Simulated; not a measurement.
**A geometry optimisation of C2H10N2OSi2 with PBE-D3(BJ)/def2-SVP**

The starting geometry of this gas-phase triplet was optimised with GFN2-xTB as a singlet; its bonds are those of `CCO[SiH]1N[SiH2]N1`.

```xyz
17

C     1.9474   -1.1205    3.0434
C     0.8567   -0.9457    1.9973
N    -0.3703    0.4121   -0.9648
N    -1.9802    0.6139    0.6824
O     0.7056    0.4192    1.7027
Si   -0.3038    1.0915    0.6395
Si   -2.0837    0.1198   -0.9815
H     2.8869   -0.7213    2.6702
H     1.6816   -0.5838    3.9504
H     2.0744   -2.1745    3.2762
H     1.1155   -1.4876    1.0806
H    -0.0952   -1.3434    2.3669
H     0.0336    2.4908    0.7998
H     0.2929    0.4474   -1.7157
H    -2.4316   -1.2894   -1.1484
H    -2.8458    1.0260   -1.8377
H    -2.7019    0.8303    1.3435
```

Problem. Predict what becomes of its bonds when it is optimised with PBE-D3(BJ)/def2-SVP.

Solution. A bond breaks, giving a structure given below by its coordinates. Contacts that open: N4–Si7 (1.74 → 3.08 Å).

The energy falls by 1.74 eV over 50 steps:

| step | E − E(last) (eV) |
| --- | --- |
| 1 | 1.743 |
| 6 | 0.491 |
| 12 | 0.306 |
| 17 | 0.259 |
| 23 | 0.103 |
| 28 | 0.055 |
| 34 | 0.052 |
| 39 | 0.031 |
| 45 | 0.001 |
| 50 | 0.000 |

Final geometry (Å):

```xyz
17

C     0.9832   -1.2550    2.7417
C     1.3953   -0.8334    1.3384
N    -0.8608    0.7028   -0.7290
N    -1.3256    0.9954    1.8991
O     1.3069    0.5803    1.1583
Si   -0.1014    1.3705    0.6984
Si   -2.2445   -0.4125   -0.6846
H     1.5954   -0.7317    3.5035
H    -0.0835   -0.9980    2.9123
H     1.1127   -2.3482    2.8782
H     2.4549   -1.1105    1.1449
H     0.7766   -1.3616    0.5766
H     0.3435    2.7790    0.4533
H    -0.6692    1.1506   -1.6315
H    -1.9018   -1.6049    0.1769
H    -2.4337   -0.8688   -2.1186
H    -1.5658    1.7306    2.5869
```

No frequencies were run, so the end isn't proven a minimum. Open shells are spin-unrestricted. The triplet needn't be the ground state. Run with an electronic-structure code, 4.4 min on 4 threads of Arm Neoverse V1 (shared host).
